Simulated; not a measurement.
The numbers below are computed, except where a source is named.
Mo, configuration [Ar] 3d10 4s2 4p4 4d5 5s1 6s2 (not the ground configuration). Code: a radial shooting solver on a logarithmic mesh with Libxc functionals. Model: scalar-relativistic Kohn-Sham, PBE, spin-polarised, spherical densities, point nucleus; open shells are filled with parallel spins first (spin-orbit coupling, left out, can overturn this in heavy ions).

Local quantities along the radius. ELF = 1/(1 + alpha^2) is the electron localisation function; alpha = (tau - tau_W)/tau_unif compares the Pauli kinetic energy density with that of the uniform gas (summed over spins); s = |grad rho|/(2 (3 pi^2)^(1/3) rho^(4/3)) is the reduced gradient; 4 pi r^2 rho is in e/bohr; -r V(r) is the screened charge that the Kohn-Sham potential of spin up presents (atomic units). tau is taken from the large components.

r (bohr)    ELF       alpha        s  4 pi r^2 rho  -r V(r)
0.003076  0.999     0.02354   0.5074         5.928    41.44
0.004202  0.999     0.02636   0.4902         9.764    41.22
0.00574   0.999     0.03127   0.4867         15.54    40.92
0.007842  0.998     0.03993   0.4970         23.59    40.51
0.01071   0.997     0.05611   0.5227         33.61    39.96
0.01464   0.992     0.08931   0.5670         43.96    39.24
0.02016   0.972      0.1693   0.6349         51.58    38.27
0.02754   0.877      0.3746   0.7130         52.68    37.05
0.03762   0.559      0.8877   0.7339         47.98    35.52
0.05139   0.310       1.493   0.5450         44.86    33.62
0.07021   0.444       1.118   0.3056         51.90    31.37
0.09592   0.725      0.6166   0.3276         63.90    28.73
0.1321    0.734      0.6026   0.4946         61.79    25.59
0.1805    0.384       1.268   0.5535         45.67    22.18
0.2465    0.359       1.335   0.2506         42.39    18.60
0.3368    0.719      0.6246   0.2838         49.97    15.06
0.4601    0.743      0.5885   0.5616         38.04    11.76
0.6286    0.307       1.502   0.8188         16.90    8.959
0.8657    0.364       1.321   0.3649         10.76    6.770
1.183     0.733      0.6034   0.4842         9.975    5.018
1.616     0.582      0.8482   0.8028         5.723    3.578
2.207     0.388       1.257    1.099         2.369    2.591
3.016     0.311       1.488    1.784        0.7770    1.882
4.153     0.017       7.625    1.380        0.2083    1.123
5.673     0.648      0.7374  0.03010        0.3342    1.052
7.751     1.000     0.02055    1.022        0.3514   0.9494
10.59     1.000    0.001190    2.925        0.1020   0.5757
14.47     1.000  0.00007488    9.258      0.008408   0.3276
19.76     1.000   3.338e-06    44.73     0.0001577  0.09659

On this mesh the ELF has minima near r = 0.051, 0.21, 0.74, 4.2 bohr, which separate the shells, and maxima near 0.0014 (1.00), 0.11 (0.77), 0.40 (0.78), 1.2 (0.73).

Time and hardware: the calculation behind this needed 0.33 s of wall time on one thread (processor not recorded).
